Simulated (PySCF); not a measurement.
Geometry (Å), atoms numbered from 1 in this order:
```xyz
13

Ge    0.419    1.682    1.164
H     0.347    1.676    2.701
H     1.890    1.629    0.691
H    -0.204    2.989    0.617
N    -0.485    0.207    0.601
C    -0.517   -0.297   -0.748
C     0.155   -1.652   -0.912
H    -0.982   -0.347    1.286
H    -1.558   -0.358   -1.125
H    -0.019    0.436   -1.407
H     1.207   -1.607   -0.587
H     0.128   -1.992   -1.960
H    -0.349   -2.417   -0.300
```

Geometry: PBE0-D3(BJ)/def2-SVP; GIAO shifts from PySCF 2.14, gas phase, non-relativistic, averaged over equivalent atoms.

At PBE/pcSseg-1 (pcSseg-2 on Ge) (159 basis functions, 21 s wall time on 1 thread of an Arm Neoverse V1, shared host):
```
      atoms  δ (ppm)
   H2/H3/H4     4.99
     H9/H10     2.94
H11/H12/H13     1.03
         H8    -0.57
         N5     23.9
         C6     45.9
         C7     22.8
```

δ = σ(ref) − σ, references computed at the same level: ¹H (σref 31.20), ¹³C (σref 180.03) vs TMS; ¹⁵N (σref 265.06) vs NH3.

Predict the values at B3LYP/pcSseg-1 (pcSseg-2 on Ge) on the same geometry.

## Answers


| atoms | δ at B3LYP/pcSseg-1 (pcSseg-2 on Ge) | change |
| --- | --- | --- |
| H2/H3/H4 | 4.75 | -0.24 |
| H9/H10 | 2.82 | -0.12 |
| H11/H12/H13 | 1.06 | +0.03 |
| H8 | -0.59 | -0.02 |
| N5 | 20.4 | -3.5 |
| C6 | 45.0 | -0.9 |
| C7 | 23.4 | +0.6 |

δ = σ(ref) − σ, references computed at the same level: TMS for ¹H (σref 31.38) and ¹³C (σref 179.24); ¹⁵N (σref 263.54) vs NH3.

The largest change is at N5 (nitrogen bonded to C, Ge, H). Cost: 159 basis functions, 14 s wall time on 1 thread of an Arm Neoverse V1, shared host.

Relativistic effects, spin–orbit coupling among them, are left out; they matter for Ge and for the light atoms bonded to it. Experimental scales use liquid or dissolved standards, which lie at an offset from isolated NH3 (liquid NH3: subtract about 20 ppm).
